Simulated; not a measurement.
# Nudged elastic band run: FH$_{7}$OW

Input file:

```yaml
crystal:
  periodic: [false, false, false]
  atoms:
    - { symbol: W, position_ang: [-0.127715, 0.091828, 0.11809] }
    - { symbol: F, position_ang: [-0.632183, 0.213888, 1.91604] }
    - { symbol: H, position_ang: [1.257999, 0.463923, -0.760092] }
    - { symbol: H, position_ang: [-0.140891, 1.545929, -0.71841] }
    - { symbol: H, position_ang: [-1.535197, 0.327088, -0.762645] }
    - { symbol: H, position_ang: [0.894594, -1.191618, -0.233063] }
    - { symbol: H, position_ang: [-0.93524, -1.245766, -0.489865] }
    - { symbol: O, position_ang: [1.658895, 1.012842, 1.509716] }
    - { symbol: H, position_ang: [2.543503, 1.227424, 1.252571] }
    - { symbol: H, position_ang: [1.568138, 1.082161, 2.450359] }
basis:
  gaussian: { orbitals: def2-SVP }
hamiltonian:
  xc: hf
neb:
  order_check: false
  images: 9
  f_tol: 0.03
  max_iterations: 47
  final_atoms:
    - { symbol: W, position_ang: [0.20020894, 0.16942334, 0.10038361] }
    - { symbol: F, position_ang: [-0.41197445, 0.74830114, 2.44629472] }
    - { symbol: H, position_ang: [1.42409304, 0.1750963, -1.01352021] }
    - { symbol: H, position_ang: [-0.32391553, -1.32656133, 0.71101456] }
    - { symbol: H, position_ang: [0.3295409, -1.12308193, -0.93640047] }
    - { symbol: H, position_ang: [-0.17034402, 0.53875436, -1.47716191] }
    - { symbol: H, position_ang: [-1.09686688, 1.24279338, -0.12538361] }
    - { symbol: O, position_ang: [1.63091215, 0.94244678, 1.15340286] }
    - { symbol: H, position_ang: [2.51565026, 1.11883464, 0.87738511] }
    - { symbol: H, position_ang: [0.45459859, 1.04169233, 2.54668634] }
  initial_path:
    images:
      - { positions_ang: [[-0.127715, 0.091828, 0.11809], [-0.632183, 0.213888, 1.91604], [1.257999, 0.463923, -0.760092], [-0.140891, 1.545929, -0.71841], [-1.535197, 0.327088, -0.762645], [0.894594, -1.191618, -0.233063], [-0.93524, -1.245766, -0.489865], [1.658895, 1.012842, 1.509716], [2.543503, 1.227424, 1.252571], [1.568138, 1.082161, 2.450359]] }
      - { positions_ang: [[-0.10238238, 0.06561606, 0.10183487], [-0.50738518, 0.20858818, 1.97785191], [1.35017867, 0.36102493, -0.59935325], [-0.11052828, 1.57105941, -0.60279194], [-1.57235783, 0.2560912, -0.60411061], [0.71306992, -1.30330328, -0.14366072], [-0.74728564, -1.03989435, -0.72669736], [1.62299357, 1.12009976, 1.32521982], [2.47582067, 1.2116094, 1.23488622], [1.42977948, 1.07680768, 2.31952208]] }
      - { positions_ang: [[-0.07704976, 0.03940413, 0.08557973], [-0.38258736, 0.20328836, 2.03966381], [1.44235834, 0.25812685, -0.43861451], [-0.08016556, 1.59618981, -0.48717389], [-1.60951866, 0.18509441, -0.44557622], [0.53154584, -1.41498855, -0.05425844], [-0.55933127, -0.8340227, -0.96352973], [1.58709214, 1.22735753, 1.14072365], [2.40813833, 1.19579481, 1.21720143], [1.29142097, 1.07145436, 2.18868516]] }
      - { positions_ang: [[-0.05171715, 0.01319219, 0.0693246], [-0.25778954, 0.19798854, 2.10147572], [1.53453801, 0.15522878, -0.27787576], [-0.04980285, 1.62132022, -0.37155583], [-1.6466795, 0.11409761, -0.28704183], [0.35002176, -1.52667383, 0.03514384], [-0.37137691, -0.62815106, -1.20036209], [1.55119071, 1.33461529, 0.95622747], [2.340456, 1.17998021, 1.19951665], [1.15306245, 1.06610104, 2.05784824]] }
      - { positions_ang: [[-0.02638453, -0.01301974, 0.05306947], [-0.13299171, 0.19268872, 2.16328763], [1.62671768, 0.05233071, -0.11713702], [-0.01944013, 1.64645063, -0.25593778], [-1.68384033, 0.04310081, -0.12850744], [0.16849768, -1.63835911, 0.12454612], [-0.18342254, -0.42227941, -1.43719445], [1.51528928, 1.44187306, 0.7717313], [2.27277367, 1.16416562, 1.18183187], [1.01470394, 1.06074772, 1.92701131]] }
      - { positions_ang: [[-0.00105191, -0.03923168, 0.03681434], [-0.00819389, 0.1873889, 2.22509953], [1.71889734, -0.05056737, 0.04360173], [0.01092259, 1.67158104, -0.14031972], [-1.72100116, -0.02789598, 0.03002694], [-0.0130264, -1.75004439, 0.2139484], [0.00453182, -0.21640776, -1.67402682], [1.47938786, 1.54913082, 0.58723512], [2.20509133, 1.14835102, 1.16414708], [0.87634542, 1.0553944, 1.79617439]] }
      - { positions_ang: [[0.03920026, 0.00249933, 0.04952819], [-0.08895, 0.29957135, 2.26933857], [1.65993648, -0.00543463, -0.16782266], [-0.05604503, 1.07195256, 0.02994713], [-1.31089275, -0.24693317, -0.16325854], [-0.04448993, -1.29228464, -0.12427366], [-0.21574792, 0.07543247, -1.36429818], [1.50969272, 1.42779401, 0.70046867], [2.26720312, 1.14244774, 1.10679469], [0.79199605, 1.05265398, 1.94627678]] }
      - { positions_ang: [[0.07945243, 0.04423033, 0.06224205], [-0.16970612, 0.41175379, 2.31357761], [1.60097562, 0.0396981, -0.37924705], [-0.12301266, 0.47232409, 0.20021399], [-0.90078434, -0.46597036, -0.35654402], [-0.07595345, -0.83452489, -0.46249573], [-0.43602766, 0.36727269, -1.05456954], [1.53999757, 1.3064572, 0.81370222], [2.32931491, 1.13654447, 1.04944229], [0.70764669, 1.04991357, 2.09637917]] }
      - { positions_ang: [[0.1197046, 0.08596133, 0.0749559], [-0.25046223, 0.52393624, 2.35781665], [1.54201476, 0.08483083, -0.59067144], [-0.18998028, -0.12730438, 0.37048085], [-0.49067593, -0.68500755, -0.5498295], [-0.10741697, -0.37676514, -0.80071779], [-0.6563074, 0.65911292, -0.7448409], [1.57030243, 1.18512039, 0.92693577], [2.39142669, 1.13064119, 0.9920899], [0.62329732, 1.04717316, 2.24648156]] }
      - { positions_ang: [[0.15995677, 0.12769233, 0.08766976], [-0.33121834, 0.63611869, 2.40205568], [1.4830539, 0.12996356, -0.80209582], [-0.2569479, -0.72693285, 0.5407477], [-0.08056751, -0.90404474, -0.74311499], [-0.1388805, 0.08099461, -1.13893985], [-0.87658714, 0.95095315, -0.43511225], [1.60060729, 1.06378359, 1.04016931], [2.45353848, 1.12473792, 0.9347375], [0.53894795, 1.04443274, 2.39658395]] }
      - { positions_ang: [[0.20020894, 0.16942334, 0.10038361], [-0.41197445, 0.74830114, 2.44629472], [1.42409304, 0.1750963, -1.01352021], [-0.32391553, -1.32656133, 0.71101456], [0.3295409, -1.12308193, -0.93640047], [-0.17034402, 0.53875436, -1.47716191], [-1.09686688, 1.24279338, -0.12538361], [1.63091215, 0.94244678, 1.15340286], [2.51565026, 1.11883464, 0.87738511], [0.45459859, 1.04169233, 2.54668634]] }
```

Command:

```bash
$ dft run input.yaml --threads 1 --pin off --max-ram 2048MiB --backend cpu --events-out ev --progress --plain --runs-dir out
```

Output, in part (warnings, iteration lines):

```
NEB end point (image 0): max|allowed force component| = 2.766e-2 eV/Å (the criterion of neb.relax_end_points is 1.000e-2)
NEB end point (image 10): max|allowed force component| = 1.068e-2 eV/Å (the criterion of neb.relax_end_points is 1.000e-2)
NEB iter   1: max|band force component| = 5.709e2 eV/Å  barrier→ = 171.9611 eV  barrier← = 171.2223 eV  Δτ_max = 0.2000 Å  (715 SCF iters)
NEB iter   2: max|band force component| = 3.656e2 eV/Å  barrier→ = 128.7243 eV  barrier← = 127.9856 eV  Δτ_max = 0.2000 Å  (502 SCF iters)
NEB iter   3: max|band force component| = 1.621e2 eV/Å  barrier→ = 71.2643 eV  barrier← = 70.5256 eV  Δτ_max = 0.2000 Å  (457 SCF iters)
NEB iter   4: max|band force component| = 8.148e1 eV/Å  barrier→ = 39.8352 eV  barrier← = 39.0964 eV  Δτ_max = 0.2000 Å  (432 SCF iters)
NEB iter   5: max|band force component| = 4.086e1 eV/Å  barrier→ = 21.0149 eV  barrier← = 20.2762 eV  Δτ_max = 0.2000 Å  (441 SCF iters)
NEB iter   6: max|band force component| = 2.136e1 eV/Å  barrier→ = 11.2339 eV  barrier← = 10.4952 eV  Δτ_max = 0.1939 Å  (452 SCF iters)
NEB iter   7: max|band force component| = 1.369e1 eV/Å  barrier→ = 8.8982 eV  barrier← = 8.1595 eV  Δτ_max = 0.1975 Å  (438 SCF iters)
NEB iter   8: max|band force component| = 9.952e0 eV/Å  barrier→ = 7.3109 eV  barrier← = 6.5722 eV  Δτ_max = 0.2000 Å  (443 SCF iters)
NEB iter   9: max|band force component| = 7.130e0 eV/Å  barrier→ = 5.9342 eV  barrier← = 5.1955 eV  Δτ_max = 0.2000 Å  (445 SCF iters)
NEB iter  10: max|band force component| = 4.764e0 eV/Å  barrier→ = 5.2152 eV  barrier← = 4.4765 eV  Δτ_max = 0.2000 Å  (475 SCF iters)
NEB iter  11: max|band force component| = 1.860e0 eV/Å  barrier→ = 4.6585 eV  barrier← = 3.9198 eV  Δτ_max = 0.2000 Å  (471 SCF iters)
NEB iter  12: max|band force component| = 1.831e0 eV/Å  barrier→ = 4.0815 eV  barrier← = 3.3427 eV  Δτ_max = 0.2000 Å  (451 SCF iters)
NEB iter  13: max|band force component| = 3.630e0 eV/Å  barrier→ = 3.4568 eV  barrier← = 2.7181 eV  Δτ_max = 0.1011 Å  (456 SCF iters)
NEB iter  14: max|band force component| = 2.408e0 eV/Å  barrier→ = 3.1709 eV  barrier← = 2.4322 eV  Δτ_max = 0.1020 Å  (433 SCF iters)
NEB iter  15: max|band force component| = 1.231e0 eV/Å  barrier→ = 2.6538 eV  barrier← = 1.9151 eV  Δτ_max = 0.1031 Å  (455 SCF iters)
NEB iter  16: max|band force component| = 1.013e0 eV/Å  barrier→ = 2.3569 eV  barrier← = 1.6181 eV  Δτ_max = 0.1016 Å  (447 SCF iters)
NEB iter  17: max|band force component| = 9.900e-1 eV/Å  barrier→ = 2.1488 eV  barrier← = 1.4101 eV  Δτ_max = 0.1015 Å  (451 SCF iters)
NEB iter  18: max|band force component| = 1.063e0 eV/Å  barrier→ = 1.9825 eV  barrier← = 1.2438 eV  Δτ_max = 0.0505 Å  (443 SCF iters)
NEB iter  19: max|band force component| = 7.092e-1 eV/Å  barrier→ = 1.9514 eV  barrier← = 1.2127 eV  Δτ_max = 0.1018 Å  (439 SCF iters)
NEB iter  20: max|band force component| = 8.358e-1 eV/Å  barrier→ = 1.8911 eV  barrier← = 1.1524 eV  Δτ_max = 0.1013 Å  (451 SCF iters)
NEB iter  21: max|band force component| = 8.273e-1 eV/Å  barrier→ = 1.7444 eV  barrier← = 1.0057 eV  Δτ_max = 0.1010 Å  (447 SCF iters)
NEB iter  22: max|band force component| = 8.709e-1 eV/Å  barrier→ = 1.6459 eV  barrier← = 0.9072 eV  Δτ_max = 0.0502 Å  (450 SCF iters)
NEB iter  23: max|band force component| = 6.891e-1 eV/Å  barrier→ = 1.6113 eV  barrier← = 0.8726 eV  Δτ_max = 0.0502 Å  (435 SCF iters)
NEB iter  24: max|band force component| = 5.793e-1 eV/Å  barrier→ = 1.5705 eV  barrier← = 0.8318 eV  Δτ_max = 0.1001 Å  (444 SCF iters)
NEB iter  25: max|band force component| = 5.843e-1 eV/Å  barrier→ = 1.4592 eV  barrier← = 0.7204 eV  Δτ_max = 0.1009 Å  (434 SCF iters)
NEB iter  26: max|band force component| = 5.587e-1 eV/Å  barrier→ = 1.3650 eV  barrier← = 0.6263 eV  Δτ_max = 0.1006 Å  (427 SCF iters)
NEB iter  27: max|band force component| = 4.898e-1 eV/Å  barrier→ = 1.2981 eV  barrier← = 0.5594 eV  CI = image 8  Δτ_max = 0.1018 Å  (434 SCF iters)
NEB iter  28: max|band force component| = 1.112e0 eV/Å  barrier→ = 1.3425 eV  barrier← = 0.6038 eV  CI = image 8  Δτ_max = 0.0506 Å  (423 SCF iters)
NEB iter  29: max|band force component| = 4.142e-1 eV/Å  barrier→ = 1.3038 eV  barrier← = 0.5651 eV  CI = image 8  Δτ_max = 0.1015 Å  (431 SCF iters)
NEB iter  30: max|band force component| = 3.029e-1 eV/Å  barrier→ = 1.3005 eV  barrier← = 0.5618 eV  CI = image 8  Δτ_max = 0.1026 Å  (411 SCF iters)
NEB iter  31: max|band force component| = 4.066e-1 eV/Å  barrier→ = 1.2880 eV  barrier← = 0.5493 eV  CI = image 8  Δτ_max = 0.0506 Å  (421 SCF iters)
NEB iter  32: max|band force component| = 3.535e-1 eV/Å  barrier→ = 1.2780 eV  barrier← = 0.5393 eV  CI = image 8  Δτ_max = 0.0505 Å  (425 SCF iters)
NEB iter  33: max|band force component| = 3.689e-1 eV/Å  barrier→ = 1.2692 eV  barrier← = 0.5305 eV  CI = image 8  Δτ_max = 0.0502 Å  (432 SCF iters)
NEB iter  34: max|band force component| = 3.762e-1 eV/Å  barrier→ = 1.2613 eV  barrier← = 0.5226 eV  CI = image 8  Δτ_max = 0.1013 Å  (426 SCF iters)
NEB iter  35: max|band force component| = 3.654e-1 eV/Å  barrier→ = 1.2475 eV  barrier← = 0.5088 eV  CI = image 8  Δτ_max = 0.1002 Å  (419 SCF iters)
NEB iter  36: max|band force component| = 3.325e-1 eV/Å  barrier→ = 1.2339 eV  barrier← = 0.4952 eV  CI = image 8  Δτ_max = 0.1005 Å  (418 SCF iters)
NEB iter  37: max|band force component| = 2.700e-1 eV/Å  barrier→ = 1.2200 eV  barrier← = 0.4813 eV  CI = image 8  Δτ_max = 0.1012 Å  (410 SCF iters)
NEB iter  38: max|band force component| = 2.929e-1 eV/Å  barrier→ = 1.1994 eV  barrier← = 0.4607 eV  CI = image 8  Δτ_max = 0.0501 Å  (415 SCF iters)
NEB iter  39: max|band force component| = 2.461e-1 eV/Å  barrier→ = 1.1934 eV  barrier← = 0.4547 eV  CI = image 8  Δτ_max = 0.1017 Å  (416 SCF iters)
NEB iter  40: max|band force component| = 2.392e-1 eV/Å  barrier→ = 1.1893 eV  barrier← = 0.4506 eV  CI = image 8  Δτ_max = 0.1046 Å  (420 SCF iters)
NEB iter  41: max|band force component| = 2.834e-1 eV/Å  barrier→ = 1.1891 eV  barrier← = 0.4503 eV  CI = image 8  Δτ_max = 0.0503 Å  (412 SCF iters)
NEB iter  42: max|band force component| = 2.549e-1 eV/Å  barrier→ = 1.1848 eV  barrier← = 0.4460 eV  CI = image 8  Δτ_max = 0.0252 Å  (427 SCF iters)
NEB iter  43: max|band force component| = 2.187e-1 eV/Å  barrier→ = 1.1840 eV  barrier← = 0.4453 eV  CI = image 8  Δτ_max = 0.0251 Å  (432 SCF iters)
NEB iter  44: max|band force component| = 1.627e-1 eV/Å  barrier→ = 1.1831 eV  barrier← = 0.4444 eV  CI = image 8  Δτ_max = 0.0501 Å  (430 SCF iters)
NEB iter  45: max|band force component| = 2.333e-1 eV/Å  barrier→ = 1.1820 eV  barrier← = 0.4433 eV  CI = image 8  Δτ_max = 0.0503 Å  (411 SCF iters)
NEB iter  46: max|band force component| = 2.379e-1 eV/Å  barrier→ = 1.1810 eV  barrier← = 0.4423 eV  CI = image 8  Δτ_max = 0.0501 Å  (423 SCF iters)
NEB iter  47: max|band force component| = 1.751e-1 eV/Å  barrier→ = 1.1804 eV  barrier← = 0.4417 eV  CI = image 8  Δτ_max = 0.0503 Å  (421 SCF iters)
Error: NEB band did not converge after 47 iterations: max|band force component| = 1.75e-1 eV/Å (threshold 3.0e-2); raise `neb.max_iterations` in a new run, which can start from the last band evaluated (`neb.initial_path`, with `crystal.atoms` and `neb.final_atoms` set to its first and last images), …
```

It did not converge within its limit. The band didn't meet its force threshold, so its energies are provisional: the largest band force was still 0.18 eV/Å, and over the last iterations the top stayed at 1.18 eV. Neighbouring images lie up to 2.1 Å apart, so the band is torn or far too coarse. The orbitals stay closed-shell, which can raise the energy where a bond breaks towards radicals; this wasn't checked here.

Final band (atoms are numbered from 1 in the order of the input):

```json
{"image": "0", "path coordinate (Å)": "0.00", "energy (kJ/mol)": "0.0", "O8–H10 (Å)": "0.95", "F2–H10 (Å)": "2.43"}
{"image": "1", "path coordinate (Å)": "2.09", "energy (kJ/mol)": "20.8", "O8–H10 (Å)": "0.95", "F2–H10 (Å)": "2.40"}
{"image": "2", "path coordinate (Å)": "4.17", "energy (kJ/mol)": "33.8", "O8–H10 (Å)": "0.95", "F2–H10 (Å)": "2.47"}
{"image": "3", "path coordinate (Å)": "6.25", "energy (kJ/mol)": "46.9", "O8–H10 (Å)": "0.95", "F2–H10 (Å)": "2.99"}
{"image": "4", "path coordinate (Å)": "8.33", "energy (kJ/mol)": "14.7", "O8–H10 (Å)": "0.95", "F2–H10 (Å)": "2.89"}
{"image": "5", "path coordinate (Å)": "10.45", "energy (kJ/mol)": "2.0", "O8–H10 (Å)": "0.95", "F2–H10 (Å)": "2.46"}
{"image": "6", "path coordinate (Å)": "12.57", "energy (kJ/mol)": "66.7", "O8–H10 (Å)": "0.97", "F2–H10 (Å)": "1.72"}
{"image": "7", "path coordinate (Å)": "14.69", "energy (kJ/mol)": "55.9", "O8–H10 (Å)": "1.88", "F2–H10 (Å)": "0.91"}
{"image": "8", "path coordinate (Å)": "16.82", "energy (kJ/mol)": "113.9", "O8–H10 (Å)": "1.85", "F2–H10 (Å)": "0.91"}
{"image": "9", "path coordinate (Å)": "18.11", "energy (kJ/mol)": "113.2", "O8–H10 (Å)": "1.82", "F2–H10 (Å)": "0.91"}
{"image": "10", "path coordinate (Å)": "19.41", "energy (kJ/mol)": "71.3", "O8–H10 (Å)": "1.83", "F2–H10 (Å)": "0.92"}
```

Time of the run: 21 min on 1 thread of Intel(R) Xeon(R) Platinum 8259CL CPU @ 2.50GHz (Skylake/Cascade Lake), on a shared host, peak memory 0.23 GiB.
